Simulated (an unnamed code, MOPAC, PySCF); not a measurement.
Series Al-XY, Y = H, computed as singlets and as triplets. Isolated molecules, 0 K electronic values unless said otherwise. One relaxed conformer stands for each flexible species; it need not be the lowest. Strings in code marks are SMILES.

Quantity: adiabatic spin-state energy, in eV. HF references are unrestricted for open shells and restricted for singlets. The restricted reference of `[AlH2-]`, `[F][AlH-]` and `[AlH-][Cl]` is unstable towards unrestricted orbitals. Semi-empirical values (MOPAC) are differences of heats of formation. Levels without diffuse functions put anions too high.

Level 1: composite: frozen-core CCSD(T) with HF/aug-cc-pVQZ and the correlation energy extrapolated as X^-3 from aug-cc-pVTZ and aug-cc-pVQZ, plus CCSDT(Q) minus CCSD(T) in aug-cc-pVDZ // B3LYP-D3(BJ)/def2-TZVPD (unnamed code)
Level 2: PBE-D3(BJ)/def2-TZVPD // B3LYP-D3(BJ)/def2-TZVPD (PySCF)
Level 3: HF/STO-3G // B3LYP-D3(BJ)/def2-TZVPD (PySCF)
Level 4: AM1 // B3LYP-D3(BJ)/def2-TZVPD (MOPAC)

```csv
species,level 2,level 3,level 4
`[AlH2-]`: multiplicity 3 minus multiplicity 1,0.57,1.70,-0.239
`[F][AlH-]`: multiplicity 3 minus multiplicity 1,1.10,2.24,0.48
`[AlH-][Cl]`: multiplicity 3 minus multiplicity 1,1.05,2.19,0.48
```

**Question.** What does level 1 give for each?

**Answer.** 
- `[AlH2-]`: multiplicity 3 minus multiplicity 1: 0.59
- `[F][AlH-]`: multiplicity 3 minus multiplicity 1: 1.08
- `[AlH-][Cl]`: multiplicity 3 minus multiplicity 1: 1.12
